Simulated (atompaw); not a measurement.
**Building the PAW (atompaw) potential for K (PBEsol, scalar-relativistic).**

* Element: potassium (K)
* Generator: atompaw 4.2.0.5
* Type: PAW
* Functional: PBEsol
* Relativity: scalar-relativistic
* Frozen core: [Ne]
* Valence charge: 9
* Reference configuration: 3s2 3p6 4s1 4p0
* Partial waves: 3s (bound): rc 2.05 bohr; 4s (bound): rc 2.65 bohr; 3p (bound): rc 1.55 bohr; 4p (bound, empty): rc 2.65 bohr; 3d channel at 0.15 Ry: rc 2.65 bohr; 3d channel at 2.6 Ry: rc 2.65 bohr
* Local potential: ultrasoft scheme with l = 3 at 0 Ry, radius 1.90 bohr
* Core correction: smooth core density matched at 2.05 bohr
* Augmentation charge: sinc compensation charge, radius 2.55 bohr; PAW radius 2.65 bohr; waves and projectors: custom rrkj vanderbiltortho

Does this generation succeed?

No. atompaw 4.2.0.5 stopped with "atompaw: The overlap operator has at least one negative eigenvalue!": the overlap operator built from these waves and projectors is not positive definite.

The atompaw run behind this lasted 2 s of wall time on one thread (processor not recorded).
